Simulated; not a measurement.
Reactions of `CC(N)=[Se]`.

Gas-phase electronic energies from the program, PBE0-D4/def2-TZVP geometries. CCSD(T)/CBS adds triple-zeta CCSD(T) − MP2 to the extrapolated MP2 energy (def2 sets, frozen cores). This one scheme is used for every species, atoms too. For atomizations the MP2-based limit and the directly extrapolated one differ by several kJ/mol either way, and by 10 to 25 for some Ge, Se and Sn compounds, so smaller differences from it don't rank the levels. Functionals use def2-TZVPP. No spin–orbit coupling; open shells (•) take unrestricted orbitals. Spin–orbit coupling would lower the free atoms: a little for C; clearly for Se. Elements past krypton have def2 core potentials. Bonds to In, Se are less sure, by a few kJ/mol each and by 10 to 20 or more in all where they break to atoms, as the def2 sets lack core-valence functions. Scalar relativity is left out up to krypton. One conformer a species, not always the lowest.

| reaction | CCSD(T)/CBS(def2) (eV) |
| --- | --- |
| `CC(N)=[Se]` + `C[BH][InH2]` → `C[B](C)[InH2]` + `NC=[Se]` | ? |
| `CC(N)=[Se]` → `NC=[Se]` + `[CH2]` (triplet) | 4.73 |
| `CC(N)=[Se]` + H₂ → `NC=[Se]` + CH₄ | ? |
| `CC(N)=[Se]` + H₂O → `NC(O)=[Se]` + CH₄ | -0.15 |
| `CC(N)=[Se]` + H₂S → `CC(S)=[Se]` + NH₃ | ? |
| `CC(N)=[Se]` → 2 C• + 5 H• + N• + Se• | 34.53 |
| `CC(N)=[Se]` + CH₃NH₂ → `CNC` + `NC=[Se]` | 0.50 |
| `CC(N)=[Se]` → `CNC=[Se]` | 0.35 |
| `CC(N)=[Se]` → `C1NC[Se]1` | 1.27 |
| `CC(N)=[Se]` + H–F → `CC(F)=[Se]` + NH₃ | 0.72 |

Fill in the missing values. (Estimate.)

The calculation gave: `CC(N)=[Se]` + `C[BH][InH2]` → `C[B](C)[InH2]` + `NC=[Se]`: -0.30 eV; `CC(N)=[Se]` + H₂ → `NC=[Se]` + CH₄: -0.49 eV; `CC(N)=[Se]` + H₂S → `CC(S)=[Se]` + NH₃: +0.31 eV.

Largest T1 diagnostic: 0.017, for `NC=[Se]`.

Wall times of runs on species here (2 to 12 atoms): PBE0-D4/def2-TZVPP single point (18 runs), 0.05 to 4.4 s each; PBE0-D4/def2-TZVP relaxation (18 runs), 0.15 to 64 s each; CCSD(T)/def2-TZVPP single point (18 runs), 0.1 s to 2.1 min each; PBE0-D4/def2-TZVP vibrational analysis (16 runs), 0.15 s to 2.1 min each. They ran on 2 to 4 threads of various AMD EPYC, Arm Neoverse and Intel Xeon processors (where recorded). Some hosts were shared, so the times are rough. The program was a development build.
